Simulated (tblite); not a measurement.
A geometry optimisation, step by step.

C3H9BF3N.
Numbering: `[CH3:1][NH2+:2][BH2-:3][CH2:4][C:5]([F:6])([F:7])[F:8]` (hydrogens: H9, H10, H11 on C1; H12, H13 on N2; H14, H15 on B3; H16, H17 on C4)

Computed with GFN2-xTB (tblite), gas phase: L-BFGS steps from a force-field or distance-geometry start until the largest atomic force falls under 0.01 eV/Å. 10 of its 144 geometries are shown.

Step 0: E = -799.1778 eV, largest atomic force 3.136 eV/Å
```
atom  x, y, z in Å  |  force x, y, z in eV/Å
C1      1.991    0.755    0.393    0.190   0.412   0.887
N2      1.135   -0.425    0.412    1.359  -0.519   2.477
B3      0.236   -0.519   -0.785    0.073  -0.552  -3.086
C4     -1.254   -0.727   -0.325   -1.739  -1.417   0.453
C5     -2.008    0.501    0.073   -0.666  -0.072  -0.121
F6     -2.140    1.433   -0.944    0.268  -0.843   1.658
F7     -1.401    1.045    1.184   -0.577   0.352  -0.888
F8     -3.308    0.211    0.479    1.078   0.540  -0.301
H9      1.397    1.684    0.466    0.185  -0.551  -0.166
H10     2.563    0.765   -0.534    0.028   0.050   0.244
H11     2.625    0.687    1.291    0.260   0.411  -0.419
H12     1.787   -1.266    0.470   -1.198   1.178   0.079
H13     0.539   -0.389    1.284    0.849  -0.170  -0.938
H14     0.606   -1.489   -1.404   -0.173  -0.066   0.015
H15     0.336    0.408   -1.530    0.079   0.245   0.266
H16    -1.857   -1.242   -1.108    0.341   0.408   0.490
H17    -1.253   -1.419    0.566   -0.357   0.594  -0.650
```

Step 16: E = -799.7707 eV, largest atomic force 0.106 eV/Å
```
atom  x, y, z in Å  |  force x, y, z in eV/Å
C1      2.043    0.783    0.443   -0.022   0.026  -0.001
N2      1.180   -0.400    0.443    0.016   0.041   0.057
B3      0.210   -0.572   -0.885   -0.020  -0.018  -0.036
C4     -1.326   -0.806   -0.340   -0.021   0.028  -0.007
C5     -2.013    0.456    0.083    0.011   0.018  -0.003
F6     -2.101    1.389   -0.874    0.030   0.008  -0.002
F7     -1.374    1.057    1.125   -0.026  -0.001   0.019
F8     -3.284    0.264    0.511    0.077   0.003   0.073
H9      1.415    1.670    0.469    0.000   0.019  -0.013
H10     2.628    0.806   -0.474    0.007  -0.041   0.045
H11     2.713    0.795    1.308   -0.030  -0.016  -0.058
H12     1.744   -1.242    0.521   -0.030   0.021  -0.022
H13     0.569   -0.357    1.255   -0.030   0.000   0.012
H14     0.597   -1.535   -1.462    0.018  -0.037   0.013
H15     0.312    0.421   -1.522   -0.026   0.004   0.003
H16    -1.948   -1.232   -1.128    0.062  -0.037  -0.009
H17    -1.373   -1.484    0.518   -0.016  -0.018  -0.072
```

Step 32: E = -799.7855 eV, largest atomic force 0.080 eV/Å
```
atom  x, y, z in Å  |  force x, y, z in eV/Å
C1      2.025    0.797    0.440    0.005  -0.009  -0.020
N2      1.141   -0.371    0.459    0.042   0.036   0.024
B3      0.211   -0.586   -0.895    0.033  -0.010   0.033
C4     -1.330   -0.818   -0.377   -0.050   0.008  -0.002
C5     -1.976    0.442    0.107   -0.005   0.016   0.025
F6     -2.094    1.391   -0.830   -0.007   0.013   0.047
F7     -1.280    1.014    1.130   -0.004   0.057   0.023
F8     -3.222    0.265    0.611    0.012  -0.018  -0.027
H9      1.420    1.702    0.411    0.009  -0.065  -0.007
H10     2.635    0.762   -0.460    0.010   0.012   0.025
H11     2.674    0.830    1.319   -0.058  -0.014  -0.054
H12     1.690   -1.220    0.562   -0.005   0.043   0.027
H13     0.518   -0.300    1.260   -0.002   0.003  -0.036
H14     0.629   -1.562   -1.426   -0.012  -0.008  -0.026
H15     0.307    0.392   -1.558    0.019  -0.018   0.025
H16    -1.946   -1.180   -1.197   -0.006  -0.034  -0.041
H17    -1.410   -1.546    0.434    0.018  -0.012  -0.016
```

Step 48: E = -799.7900 eV, largest atomic force 0.028 eV/Å
```
atom  x, y, z in Å  |  force x, y, z in eV/Å
C1      2.023    0.797    0.425   -0.009  -0.007   0.003
N2      1.138   -0.368    0.462   -0.002   0.003  -0.004
B3      0.221   -0.595   -0.895    0.014   0.004   0.008
C4     -1.329   -0.809   -0.391   -0.001  -0.003   0.004
C5     -1.972    0.440    0.128   -0.009   0.000  -0.011
F6     -2.102    1.409   -0.786    0.002   0.025   0.011
F7     -1.274    1.001    1.159   -0.013  -0.011  -0.008
F8     -3.212    0.240    0.635   -0.005   0.001  -0.007
H9      1.414    1.696    0.356    0.014  -0.003  -0.017
H10     2.657    0.739   -0.457   -0.004  -0.003   0.023
H11     2.647    0.858    1.320   -0.005  -0.004  -0.012
H12     1.681   -1.214    0.609    0.000   0.007  -0.013
H13     0.494   -0.271    1.243    0.024   0.010   0.011
H14     0.627   -1.581   -1.420    0.010   0.001   0.009
H15     0.335    0.376   -1.563   -0.003   0.000  -0.004
H16    -1.936   -1.144   -1.231   -0.016   0.000   0.016
H17    -1.420   -1.560    0.397    0.003  -0.021  -0.008
```

Step 64: E = -799.7927 eV, largest atomic force 0.040 eV/Å
```
atom  x, y, z in Å  |  force x, y, z in eV/Å
C1      2.038    0.801    0.404   -0.008  -0.014   0.004
N2      1.137   -0.350    0.465   -0.030  -0.015  -0.016
B3      0.221   -0.596   -0.889    0.007   0.008  -0.008
C4     -1.337   -0.807   -0.402    0.016   0.010   0.009
C5     -1.984    0.426    0.148    0.003   0.009   0.013
F6     -2.073    1.442   -0.719    0.007  -0.007  -0.006
F7     -1.314    0.930    1.226    0.012   0.005   0.017
F8     -3.241    0.221    0.608   -0.009  -0.006  -0.023
H9      1.451    1.703    0.252   -0.026   0.000  -0.007
H10     2.713    0.684   -0.440    0.011  -0.004  -0.010
H11     2.617    0.905    1.323    0.035  -0.007   0.019
H12     1.670   -1.200    0.624    0.003   0.007   0.013
H13     0.499   -0.230    1.247   -0.006   0.017   0.006
H14     0.628   -1.590   -1.396    0.005   0.020  -0.001
H15     0.345    0.367   -1.568   -0.024  -0.005  -0.019
H16    -1.939   -1.115   -1.257    0.006  -0.003   0.014
H17    -1.438   -1.580    0.362   -0.003  -0.014  -0.006
```

Step 79: E = -799.7961 eV, largest atomic force 0.029 eV/Å
```
atom  x, y, z in Å  |  force x, y, z in eV/Å
C1      2.063    0.796    0.372    0.013   0.019  -0.007
N2      1.117   -0.316    0.466    0.018   0.011   0.020
B3      0.215   -0.582   -0.890    0.017   0.013   0.005
C4     -1.336   -0.819   -0.399    0.012  -0.010  -0.012
C5     -1.988    0.400    0.177   -0.001  -0.005  -0.001
F6     -1.969    1.474   -0.623   -0.008  -0.001   0.008
F7     -1.392    0.807    1.339   -0.010   0.003  -0.011
F8     -3.285    0.215    0.513   -0.010  -0.004   0.006
H9      1.513    1.704    0.137    0.003   0.001   0.005
H10     2.768    0.605   -0.434   -0.008  -0.011   0.000
H11     2.608    0.942    1.306    0.009  -0.020  -0.012
H12     1.613   -1.177    0.678   -0.003  -0.005   0.004
H13     0.472   -0.133    1.230   -0.006   0.007   0.000
H14     0.649   -1.563   -1.401   -0.012   0.004   0.009
H15     0.312    0.383   -1.570    0.005   0.006  -0.009
H16    -1.938   -1.113   -1.258   -0.008  -0.006  -0.008
H17    -1.430   -1.609    0.348   -0.012  -0.002   0.002
```

Step 95: E = -799.8075 eV, largest atomic force 0.041 eV/Å
```
atom  x, y, z in Å  |  force x, y, z in eV/Å
C1      2.164    0.759    0.305    0.011  -0.005   0.000
N2      1.069   -0.190    0.510   -0.003   0.014   0.014
B3      0.215   -0.524   -0.857    0.007  -0.007   0.018
C4     -1.341   -0.835   -0.424    0.002   0.016   0.003
C5     -2.053    0.320    0.213   -0.008   0.005  -0.009
F6     -1.948    1.478   -0.457   -0.020  -0.017   0.010
F7     -1.576    0.596    1.466    0.001  -0.014  -0.039
F8     -3.376    0.118    0.391    0.016  -0.012   0.007
H9      1.749    1.733    0.055    0.000  -0.025  -0.017
H10     2.773    0.424   -0.531    0.016  -0.019   0.006
H11     2.789    0.855    1.194   -0.003  -0.001   0.023
H12     1.432   -1.073    0.860   -0.021   0.032  -0.010
H13     0.429    0.182    1.209    0.012   0.000  -0.011
H14     0.714   -1.495   -1.324    0.008   0.000  -0.040
H15     0.294    0.430   -1.557   -0.029   0.001   0.026
H16    -1.902   -1.084   -1.325    0.004   0.002   0.018
H17    -1.440   -1.681    0.260    0.007   0.030   0.001
```

Step 111: E = -799.8331 eV, largest atomic force 0.105 eV/Å
```
atom  x, y, z in Å  |  force x, y, z in eV/Å
C1      2.275    0.652    0.238   -0.035   0.012   0.012
N2      0.994    0.006    0.522    0.050   0.014   0.013
B3      0.204   -0.400   -0.847    0.011  -0.009  -0.009
C4     -1.331   -0.845   -0.458    0.006  -0.012  -0.031
C5     -2.109    0.195    0.287    0.015  -0.027  -0.021
F6     -1.980    1.451   -0.172    0.053   0.029  -0.040
F7     -1.718    0.264    1.594    0.022   0.052   0.065
F8     -3.436   -0.032    0.331   -0.078  -0.063   0.031
H9      2.083    1.579   -0.294    0.014   0.060  -0.051
H10     2.866    0.009   -0.411   -0.019  -0.012   0.055
H11     2.829    0.872    1.148    0.064  -0.016   0.076
H12     1.145   -0.839    1.069   -0.083   0.049  -0.021
H13     0.405    0.636    1.066    0.045  -0.051  -0.028
H14     0.813   -1.312   -1.308   -0.063  -0.013  -0.027
H15     0.210    0.569   -1.534   -0.019  -0.015   0.006
H16    -1.860   -1.043   -1.388   -0.050   0.006   0.001
H17    -1.397   -1.751    0.149    0.066  -0.002  -0.031
```

Step 127: E = -799.8638 eV, largest atomic force 0.039 eV/Å
```
atom  x, y, z in Å  |  force x, y, z in eV/Å
C1      2.346    0.521    0.280   -0.026  -0.001   0.029
N2      0.940    0.175    0.474   -0.002  -0.005   0.001
B3      0.178   -0.253   -0.905    0.001  -0.004  -0.015
C4     -1.308   -0.830   -0.498    0.004  -0.005  -0.014
C5     -2.128    0.098    0.341    0.018  -0.012   0.007
F6     -2.219    1.349   -0.140   -0.009   0.026  -0.006
F7     -1.612    0.247    1.598   -0.003   0.000   0.012
F8     -3.397   -0.314    0.537   -0.035  -0.006   0.013
H9      2.415    1.278   -0.496    0.007   0.028  -0.017
H10     2.887   -0.360   -0.057    0.021  -0.017  -0.022
H11     2.803    0.899    1.195    0.004  -0.014   0.023
H12     0.850   -0.596    1.132   -0.001   0.033   0.006
H13     0.441    0.973    0.862    0.002  -0.020  -0.009
H14     0.826   -1.117   -1.397    0.017  -0.015  -0.017
H15     0.108    0.729   -1.566    0.007   0.013  -0.012
H16    -1.874   -1.011   -1.410   -0.005   0.005  -0.015
H17    -1.262   -1.777    0.042    0.002  -0.008   0.038
```

Step 143: E = -799.8662 eV, largest atomic force 0.009 eV/Å
```
atom  x, y, z in Å  |  force x, y, z in eV/Å
C1      2.349    0.515    0.287    0.007   0.001   0.002
N2      0.939    0.180    0.469    0.004  -0.004  -0.005
B3      0.179   -0.253   -0.910   -0.003   0.000   0.000
C4     -1.304   -0.832   -0.492    0.000   0.003   0.002
C5     -2.133    0.103    0.332   -0.002   0.005  -0.002
F6     -2.238    1.344   -0.171   -0.007   0.003   0.000
F7     -1.618    0.279    1.587    0.000  -0.005  -0.006
F8     -3.398   -0.320    0.538   -0.001   0.001   0.003
H9      2.427    1.328   -0.431    0.004   0.002   0.006
H10     2.869   -0.347   -0.122    0.008  -0.003   0.000
H11     2.820    0.812    1.225   -0.002   0.004  -0.005
H12     0.841   -0.587    1.132   -0.004  -0.004   0.001
H13     0.443    0.981    0.852   -0.006  -0.003   0.003
H14     0.828   -1.117   -1.401    0.002  -0.002  -0.002
H15     0.108    0.728   -1.574   -0.002   0.002  -0.005
H16    -1.870   -1.036   -1.400    0.001   0.003   0.002
H17    -1.248   -1.767    0.069    0.002  -0.003   0.007
```

**Question.** Summarise the path.

**Answer.** The energy falls by 0.6884 eV from step 0 to step 143; nine tenths of that is first reached at step 85. It rises by more than 0.2 meV at step 87. The largest force goes from 3.136 to 0.009 eV/Å. Among the bonds N2–B3 changes most, from 1.500 to 1.633 Å; the atoms move by 0.800 Å rms after alignment.

The cost below is that of the whole relaxation. Hardware: Intel Xeon at 2.50 GHz, one thread, no GPU, shared host with 64 logical CPUs at a one-minute load of 64. Cost: 2.4 s wall.
